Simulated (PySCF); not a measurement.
Species: C₃H₅As.
Bonds: C1–C2 (triple), C2–C3, C3–As4. Hydrogens: H5 on C1; H6, H7 on C3; H8, H9 on As4.

Method: PBE0-D3(BJ)/def2-SVP geometry optimisation, gas phase in PySCF 2.14.0; density fitting, grid level 1; the optimiser is geomeTRIC in internal coordinates, started from a GFN2-xTB structure with every atom displaced at random (about 0.01 Å).

At the end of the run (lengths in Å): C1≡C2 1.212, C3–As4 1.997, C2–C3 1.445, As4–H8 1.524, C1–H5 1.074, As4–H9 1.524, C3–H6 1.102, H8–As4–H9 92.1°, C2–C3–As4 115.2°, C1–C2–C3 178.9°, C2–C1–H5 179.5°, H8–As4–C3–C2 -46°, H6–C3–As4–H8 -169°.

**Question.** These geometries were met on the way; a selection of coordinates is given. Order them by energy above the end point, lowest first.
A. C1≡C2 1.212, C3–As4 1.999, C2–C3 1.445, As4–H8 1.524, C1–H5 1.074, As4–H9 1.524, C3–H6 1.102, H8–As4–H9 92.1°, C2–C3–As4 114.8°, C1–C2–C3 178.7°, C2–C1–H5 179.8°, H8–As4–C3–C2 -44°, H6–C3–As4–H8 -167°
B. C1≡C2 1.215, C3–As4 1.999, C2–C3 1.445, As4–H8 1.532, C1–H5 1.072, As4–H9 1.522, C3–H6 1.105, H8–As4–H9 91.5°, C2–C3–As4 116.8°, C1–C2–C3 177.4°, C2–C1–H5 178.1°, H8–As4–C3–C2 -39°, H6–C3–As4–H8 -163°
C. C1≡C2 1.169, C3–As4 2.040, C2–C3 1.423, As4–H8 1.505, C1–H5 1.080, As4–H9 1.529, C3–H6 1.098, H8–As4–H9 89.4°, C2–C3–As4 113.5°, C1–C2–C3 178.4°, C2–C1–H5 178.9°, H8–As4–C3–C2 -44°, H6–C3–As4–H8 -167°

**Answer.** A (0.000 eV), B (0.011 eV), C (0.146 eV).

```
step  E above end (eV)  rms distance from the end, all atoms (Å)  largest force (eV/Å)  rms shift of all bonds from the end (Å)
   5             0.000                                     0.021                 0.024                                    0.001
   1             0.011                                     0.078                 0.437                                    0.004
   0             0.146                                     0.050                 5.618                                    0.024
```

Rows stand in the order of the answer.

Time and hardware: the PBE0-D3(BJ)/def2-SVP geometry optimisation behind this (9 atoms in its input) took 29 s on one thread of Intel Xeon Platinum 8488C, with a peak memory of 0.41 GiB. The host was shared with other jobs, which can slow a run.
